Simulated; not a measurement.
Reactions of C$_{3}$H$_{6}$FGa, SMILES `C=[CH][Ga]([CH3])[F]`.

Gas-phase electronic energies from the program, PBE0-D4/def2-TZVP geometries. CCSD(T)/CBS is the MP2 limit (def2-TZVPP, def2-QZVPP) plus CCSD(T) − MP2 in def2-TZVPP, frozen cores. This one scheme is used for every species. DFT in def2-TZVPP. Triplets are unrestricted, without spin–orbit coupling. Elements past krypton have def2 core potentials. For Br, Ga, Ge, In outer-core shells are correlated without core-valence functions, which leaves a few kJ/mol of doubt a bond. Scalar relativity is left out up to krypton. One conformer a species, not always the lowest.

```json
{"reaction": "`C=[CH][Ga]([CH3])[F]` + H₂ → `[CH3][GaH][F]` + `C=C`", "ωB97X-V (kcal/mol)": "-5.0", "r2SCAN-D4 (kcal/mol)": "-3.8", "MP2/CBS(def2) (kcal/mol)": "-1.4", "B2PLYP (kcal/mol)": "-5.1", "CCSD(T)/CBS(def2) (kcal/mol)": "-3.1"}
{"reaction": "`C=[CH][Ga]([CH3])[F]` + HCl → `C=[CH][Ga]([CH3])[Cl]` + H–F", "ωB97X-V (kcal/mol)": "-6.4", "r2SCAN-D4 (kcal/mol)": "-6.8", "MP2/CBS(def2) (kcal/mol)": "-9.9", "B2PLYP (kcal/mol)": "-6.3", "CCSD(T)/CBS(def2) (kcal/mol)": "-8.6"}
{"reaction": "`C=[CH][Ga]([CH3])[F]` + SiH₄ → `[CH3][Ga]([F])[SiH3]` + `C=C`", "ωB97X-V (kcal/mol)": "-3.8", "r2SCAN-D4 (kcal/mol)": "-4.9", "MP2/CBS(def2) (kcal/mol)": "-1.8", "B2PLYP (kcal/mol)": "-3.6", "CCSD(T)/CBS(def2) (kcal/mol)": "-3.3"}
{"reaction": "`C=[CH][Ga]([CH3])[F]` + `C[NH][InH][F]` → `C[N](C)[InH][F]` + `C=[CH][GaH][F]`", "ωB97X-V (kcal/mol)": "15.6", "r2SCAN-D4 (kcal/mol)": "16.3", "MP2/CBS(def2) (kcal/mol)": "17.7", "B2PLYP (kcal/mol)": "16.4", "CCSD(T)/CBS(def2) (kcal/mol)": "17.1"}
{"reaction": "`C=[CH][Ga]([CH3])[F]` + `CCO` → `CC[O][Ga]([CH3])[F]` + `C=C`", "ωB97X-V (kcal/mol)": "-15.9", "r2SCAN-D4 (kcal/mol)": "-16.1", "MP2/CBS(def2) (kcal/mol)": "-15.5", "B2PLYP (kcal/mol)": "-16.4", "CCSD(T)/CBS(def2) (kcal/mol)": "-15.5"}
{"reaction": "`C=[CH][Ga]([CH3])[F]` + CH₃OH → `C[O][Ga]([CH3])[F]` + `C=C`", "ωB97X-V (kcal/mol)": "-13.4", "r2SCAN-D4 (kcal/mol)": "-13.7", "MP2/CBS(def2) (kcal/mol)": "-12.8", "B2PLYP (kcal/mol)": "-14.2", "CCSD(T)/CBS(def2) (kcal/mol)": "-12.8"}
{"reaction": "`C=[CH][Ga]([CH3])[F]` + `[CH3][Ge]([CH3])([CH3])[Cl]` → `C=[CH][Ga]([CH3])[Cl]` + `[CH3][Ge]([CH3])([CH3])[F]`", "ωB97X-V (kcal/mol)": "-4.2", "r2SCAN-D4 (kcal/mol)": "-4.2", "MP2/CBS(def2) (kcal/mol)": "-4.0", "B2PLYP (kcal/mol)": "-4.1", "CCSD(T)/CBS(def2) (kcal/mol)": "-4.5"}
{"reaction": "`C=[CH][Ga]([CH3])[F]` + HBr → `[CH3][Ga]([F])[Br]` + `C=C`", "ωB97X-V (kcal/mol)": "-31.9", "r2SCAN-D4 (kcal/mol)": "-32.5", "MP2/CBS(def2) (kcal/mol)": "-31.5", "B2PLYP (kcal/mol)": "-32.5", "CCSD(T)/CBS(def2) (kcal/mol)": "-31.1"}
{"reaction": "`C=[CH][Ga]([CH3])[F]` → `C=[CH][GaH][F]` + `[CH2]` (triplet)", "ωB97X-V (kcal/mol)": "115.7", "r2SCAN-D4 (kcal/mol)": "108.6", "MP2/CBS(def2) (kcal/mol)": "118.4", "B2PLYP (kcal/mol)": "111.6", "CCSD(T)/CBS(def2) (kcal/mol)": "114.8"}
{"reaction": "`C=[CH][Ga]([CH3])[F]` + `CCNC(C)(C)C` → `C=CN(CC)C(C)(C)C` + `[CH3][GaH][F]`", "ωB97X-V (kcal/mol)": "5.9", "r2SCAN-D4 (kcal/mol)": "4.7", "MP2/CBS(def2) (kcal/mol)": "6.9", "B2PLYP (kcal/mol)": "7.7", "CCSD(T)/CBS(def2) (kcal/mol)": "8.3"}
```

Largest T1 diagnostic: 0.016, for `C[N](C)[InH][F]`.

Wall times of runs on species here (2 to 26 atoms): PBE0-D4/def2-TZVPP single point (23 runs), 0.05 to 11 s each on 2 to 4 threads, plus one NVIDIA H100 GPU for 4 of the runs; r2SCAN-D4/def2-TZVPP single point (23 runs), 0.2 to 15 s each on 2 to 4 threads, plus one NVIDIA H100 GPU for 4 of the runs; CCSD(T)/def2-QZVPP single point (8 runs), 0.15 to 87 s each on 2 threads, plus one NVIDIA H100 GPU for one of the runs; PBE0-D4/def2-TZVP relaxation (23 runs), 0.15 s to 1.7 min each on 2 to 4 threads, plus one NVIDIA H100 GPU for 5 of the runs; CCSD(T)/def2-TZVPP single point (23 runs), 0.1 s to 15 min each on 2 to 4 threads, plus one NVIDIA H100 GPU for 5 of the runs; PBE0-D4/def2-TZVP vibrational analysis (20 runs), 0.15 s to 4 min each on 2 to 4 threads, plus one NVIDIA H100 GPU for 2 of the runs. They ran on various AMD EPYC, Arm Neoverse and Intel Xeon processors (where recorded). Some hosts and some GPUs were shared with other jobs. The program was a development build.
